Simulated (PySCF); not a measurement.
How a change of structure moves an absorption spectrum

Level of theory: TDDFT wB97X-D/def2-SVPD, vertical, gas phase, core orbitals frozen in the response (PySCF). Geometries: PBE0-D3(BJ)/def2-SVP; one conformer of each isolated species. Triplets are in the Tamm–Dancoff approximation. Relativistic effects are left out although some hold elements past zinc.

Parent: Ga(NH3)Me3, `[CH3][Ga]([CH3])([CH3])<-[NH3]`, with lowest singlet excitation energy 6.17 eV, HOMO energy -8.61 eV, LUMO energy 1.21 eV, HOMO–LUMO gap 9.81 eV, lowest triplet energy 6.08 eV. Its spectrum: 201 nm (f 0.035); 201 nm (f 0.037); 175 nm (f 0.112 summed over 2 states); 166 nm (f 0.038); 162 nm (f 0.000).

(1) Order the derivatives by their lowest singlet excitation, lowest first, with the shift from the parent.
A. donor: NH3 to PH3: `[CH3][Ga]([CH3])([CH3])<-[PH3]`
B. donor: NH3 to H2S: `[CH3][Ga]([CH3])([CH3])<-[SH2]`
C. donor: NH3 to H2O: `[CH3][Ga]([CH3])([CH3])<-[OH2]`
D. donor: NH3 to NH2Me: `C[NH2]->[Ga]([CH3])([CH3])[CH3]`

(1) C (shift -0.13 eV), D (shift +0.17 eV), B (shift +0.24 eV), A (shift +0.43 eV).

```json
{"change": "donor: NH3 to PH3", "SMILES": "[CH3][Ga]([CH3])([CH3])<-[PH3]", "Δ S1 (eV)": "+0.43", "Δ HOMO (eV)": "-0.25", "Δ LUMO (eV)": "+0.26", "Δ gap (eV)": "+0.51", "Δ T1 (eV)": "+0.28"}
{"change": "donor: NH3 to H2O", "SMILES": "[CH3][Ga]([CH3])([CH3])<-[OH2]", "Δ S1 (eV)": "-0.13", "Δ HOMO (eV)": "-0.21", "Δ LUMO (eV)": "-0.19", "Δ gap (eV)": "+0.02", "Δ T1 (eV)": "-0.14"}
{"change": "donor: NH3 to NH2Me", "SMILES": "C[NH2]->[Ga]([CH3])([CH3])[CH3]", "Δ S1 (eV)": "+0.17", "Δ HOMO (eV)": "+0.01", "Δ LUMO (eV)": "+0.23", "Δ gap (eV)": "+0.22", "Δ T1 (eV)": "+0.15"}
{"change": "donor: NH3 to H2S", "SMILES": "[CH3][Ga]([CH3])([CH3])<-[SH2]", "Δ S1 (eV)": "+0.24", "Δ HOMO (eV)": "-0.35", "Δ LUMO (eV)": "-0.09", "Δ gap (eV)": "+0.26", "Δ T1 (eV)": "+0.02"}
```

S1 falls most with donor: NH3 to H2O (-0.13 eV), and it rises most with donor: NH3 to PH3 (+0.43 eV). S1 is simply the lowest singlet of each species and needn't be the same kind of state throughout. Over these 4 changes the shifts of S1 and of the HOMO–LUMO gap correlate with r = 0.98.

Run times: 5 timed runs behind this (TDDFT wB97X-D/def2-SVPD; inputs of 16 to 20 atoms) took 34 to 87 s of wall time each (median 51 s), on one thread of various AMD EPYC, Arm Neoverse and Intel Xeon processors. The hosts were shared with other jobs.
